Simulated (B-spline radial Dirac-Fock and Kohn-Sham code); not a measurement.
## Relativistic shifts of the levels of Md¹⁴⁺

System: the Md¹⁴⁺ ion, configuration [Xe] 4f14 5d10 5f6 6s2 6p1.

Both columns are ΔSCF binding energies of the configuration average from a B-spline atomic structure program: non-relativistic Hartree-Fock with a point nucleus, and Dirac-Fock with a finite nucleus and the Coulomb interaction alone, averaged over the two j levels with weights 2j+1.

| shell | Hartree-Fock (eV) | Dirac-Fock (eV) | shift (eV) | shift (%) |
| --- | --- | --- | --- | --- |
| 1s | 122888.7 | 146838.2 | +23949.57 | +19.49 |
| 2s | 22100.6 | 28837.0 | +6736.40 | +30.48 |
| 2p | 21430.5 | 23776.3 | +2345.80 | +10.95 |
| 3s | 6007.9 | 7769.2 | +1761.29 | +29.32 |
| 3p | 5674.4 | 6355.9 | +681.54 | +12.01 |
| 3d | 5058.0 | 5027.2 | -30.76 | -0.61 |
| 4s | 1824.6 | 2325.1 | +500.49 | +27.43 |
| 4p | 1664.2 | 1852.1 | +187.94 | +11.29 |
| 4d | 1366.3 | 1354.9 | -11.33 | -0.83 |
| 4f | 948.7 | 892.7 | -55.95 | -5.90 |
| 5s | 619.7 | 755.7 | +136.06 | +21.96 |
| 5p | 550.0 | 596.9 | +46.83 | +8.51 |
| 5d | 424.8 | 419.0 | -5.80 | -1.37 |
| 5f | 275.2 | 262.5 | -12.68 | -4.61 |
| 6s | 260.2 | 299.6 | +39.42 | +15.15 |
| 6p | 237.9 | 251.0 | +13.15 | +5.53 |

Relativity binds 1s, 2s, 2p, 3s, 3p, 4s, 4p, 5s, 5p, 6s, 6p more strongly, among those listed most of all 2s in relative terms, and 3d, 4d, 4f, 5d, 5f more weakly, because the contracted s and p shells screen the nucleus better.

Values without a named source are computed, but for edge energies of neutral atoms, which are taken from tables.
